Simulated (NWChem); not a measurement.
System: C$_{2}$H$_{8}$BFO; SMILES of its parts BF.COC

Here is an NWChem input.

```
start job
memory heap 200 mb stack 900 mb global 1100 mb
geometry units angstroms noautosym nocenter noautoz
  B      0.803535    -0.998996     0.246849
  H      0.855709    -0.814027     1.443901
  H      1.824827    -0.898671    -0.388921
  F     -0.070511    -1.977899    -0.158328
  C      0.745250     1.641170    -0.008339
  O     -0.004011     0.449354    -0.282294
  C     -1.378349     0.527074     0.135723
  H      0.783308     1.829565     1.070858
  H      1.749939     1.468491    -0.393310
  H      0.276709     2.482917    -0.526740
  H     -1.872779     1.328283    -0.421419
  H     -1.434866     0.715393     1.214442
  H     -1.816620    -0.440039    -0.101090
end
basis spherical
  * library def2-svp
end
dft
  xc xpbe96 cpbe96
  iterations 150
end
property
  efieldgrad
end
task dft property
```

NWChem printed, in part:

```
             Northwest Computational Chemistry Package (NWChem) 7.3.0
             --------------------------------------------------------

                             Geometry "geometry" -> ""
                             -------------------------

 Output coordinates in angstroms (scale by  1.889725989 to convert to a.u.)

  No.       Tag          Charge          X              Y              Z
 ---- ---------------- ---------- -------------- -------------- --------------
    1 B                    5.0000     0.80353500    -0.99899600     0.24684900
    2 H                    1.0000     0.85570900    -0.81402700     1.44390100
    3 H                    1.0000     1.82482700    -0.89867100    -0.38892100
    4 F                    9.0000    -0.07051100    -1.97789900    -0.15832800
    5 C                    6.0000     0.74525000     1.64117000    -0.00833900
    6 O                    8.0000    -0.00401100     0.44935400    -0.28229400
    7 C                    6.0000    -1.37834900     0.52707400     0.13572300
    8 H                    1.0000     0.78330800     1.82956500     1.07085800
    9 H                    1.0000     1.74993900     1.46849100    -0.39331000
   10 H                    1.0000     0.27670900     2.48291700    -0.52674000
   11 H                    1.0000    -1.87277900     1.32828300    -0.42141900
   12 H                    1.0000    -1.43486600     0.71539300     1.21444200
   13 H                    1.0000    -1.81662000    -0.44003900    -0.10109000

 Effective nuclear repulsion energy (a.u.)     190.0875581126

  pbe96 is a nonlocal functional; adding pw91lda local functional.
                              NWChem Property Module
                              ----------------------

  itol2e modified to match energy
  convergence criterion.

                                 NWChem DFT Module
                                 -----------------

 Summary of "ao basis" -> "ao basis" (spherical)
 ------------------------------------------------------------------------------
       Tag                 Description            Shells   Functions and Types
 ---------------- ------------------------------  ------  ---------------------
 B                          def2-svp                 6       14   3s2p1d
 H                          def2-svp                 3        5   2s1p
 F                          def2-svp                 6       14   3s2p1d
 C                          def2-svp                 6       14   3s2p1d
 O                          def2-svp                 6       14   3s2p1d

  itol2e modified to match energy
  convergence criterion.

            General Information
            -------------------
          SCF calculation type: DFT
          Wavefunction type:  closed shell.
          No. of atoms     :    13
          No. of electrons :    42
           Alpha electrons :    21
            Beta electrons :    21
          Charge           :     0
          Spin multiplicity:     1
          Use of symmetry is: off; symmetry adaption is: off
          Maximum number of iterations: 150
          AO basis - number of functions:   110
                     number of shells:    54
          Convergence on energy requested:  1.00D-07
          Convergence on density requested:  1.00D-05
          Convergence on gradient requested:  5.00D-04

              XC Information
              --------------
          PerdewBurkeErnzerhof Exchange Functional  1.000
            Perdew 1991 LDA Correlation Functional  1.000 local
           PerdewBurkeErnz. Correlation Functional  1.000 non-local

[...]

          -----------------------
          Electric field gradient
          -----------------------

 1 a.u. = 0.324123 10**(16) esu/cm**3  ( or statvolts/cm**2 ) = 0.97174 10**(22) v/m**2

 ------------------------------------------------------------
   Atom      X         Y         Z
 ------------------------------------------------------------
    1 B    1.51846  -1.88783   0.46648
 ------------------------------------------------------------

 Electric field gradient in molecular frame (a.u.)
         XX             YY             ZZ             XY             XZ             YZ
 ------------------------------------------------------------------------------------------
        0.037342      -0.212063       0.174721       0.116473      -0.122360       0.084143

 Principal components (a.u.) and orientation
 of principal axis w.r.t. absolute frame                      Asymmetry parameter eta
 --------------------------------------------------------------------------------------
       -0.291842       0.246844       0.044998                       0.691630

       -0.407573      -0.489166       0.771104
        0.874023       0.035635       0.484577
       -0.264517       0.871463       0.413018

 ------------------------------------------------------------
   Atom      X         Y         Z
 ------------------------------------------------------------
    2 H    1.61706  -1.53829   2.72858
 ------------------------------------------------------------

 Electric field gradient in molecular frame (a.u.)
         XX             YY             ZZ             XY             XZ             YZ
 ------------------------------------------------------------------------------------------
        0.113191       0.094935      -0.208126       0.001105      -0.015165      -0.049733

 Principal components (a.u.) and orientation
 of principal axis w.r.t. absolute frame                      Asymmetry parameter eta
 --------------------------------------------------------------------------------------
       -0.216742       0.114867       0.101875                       0.059942

        0.044820       0.959299      -0.278812
        0.157258       0.268838       0.950261
        0.986540      -0.086436      -0.138808

 ------------------------------------------------------------
   Atom      X         Y         Z
 ------------------------------------------------------------
    3 H    3.44842  -1.69824  -0.73495
 ------------------------------------------------------------

 Electric field gradient in molecular frame (a.u.)
         XX             YY             ZZ             XY             XZ             YZ
 ------------------------------------------------------------------------------------------
       -0.126826       0.100773       0.026053      -0.022504       0.150862       0.017322

 Principal components (a.u.) and orientation
 of principal axis w.r.t. absolute frame                      Asymmetry parameter eta
 --------------------------------------------------------------------------------------
       -0.221981       0.119285       0.102695                       0.074736

        0.848407       0.501851      -0.168376
        0.087177       0.181275       0.979561
       -0.522116       0.845745      -0.110045

 ------------------------------------------------------------
   Atom      X         Y         Z
 ------------------------------------------------------------
    4 F   -0.13325  -3.73769  -0.29920
 ------------------------------------------------------------

 Electric field gradient in molecular frame (a.u.)
         XX             YY             ZZ             XY             XZ             YZ
 ------------------------------------------------------------------------------------------
       -0.241261      -0.518413       0.759674      -0.796594      -0.586814      -0.364931

 Principal components (a.u.) and orientation
 of principal axis w.r.t. absolute frame                      Asymmetry parameter eta
 --------------------------------------------------------------------------------------
       -1.391435       1.030457       0.360978                       0.481143

        0.641174      -0.420159       0.642154
        0.708392       0.002286      -0.705815
        0.295087       0.907448       0.299103

 ------------------------------------------------------------
   Atom      X         Y         Z
 ------------------------------------------------------------
    5 C    1.40832   3.10136  -0.01576
 ------------------------------------------------------------

 Electric field gradient in molecular frame (a.u.)
         XX             YY             ZZ             XY             XZ             YZ
 ------------------------------------------------------------------------------------------
        0.058362      -0.243902       0.185540      -0.283994      -0.075113      -0.086768

 Principal components (a.u.) and orientation
 of principal axis w.r.t. absolute frame                      Asymmetry parameter eta
 --------------------------------------------------------------------------------------
       -0.435088       0.240047       0.195042                       0.103439

        0.511092       0.787635       0.344116
        0.840600      -0.374480      -0.391352
        0.179377      -0.489281       0.853480

 ------------------------------------------------------------
   Atom      X         Y         Z
 ------------------------------------------------------------
    6 O   -0.00758   0.84916  -0.53346
 ------------------------------------------------------------

 Electric field gradient in molecular frame (a.u.)
         XX             YY             ZZ             XY             XZ             YZ
 ------------------------------------------------------------------------------------------
       -1.198393      -0.508086       1.706479      -0.536009       0.342158      -0.262497

[...]
```

Level: PBE/def2-SVP. Structure relaxed at the B3LYP/6-31G* (spherical d) level. NWChem prints the field gradient with the sign opposite to the second derivative of the potential.
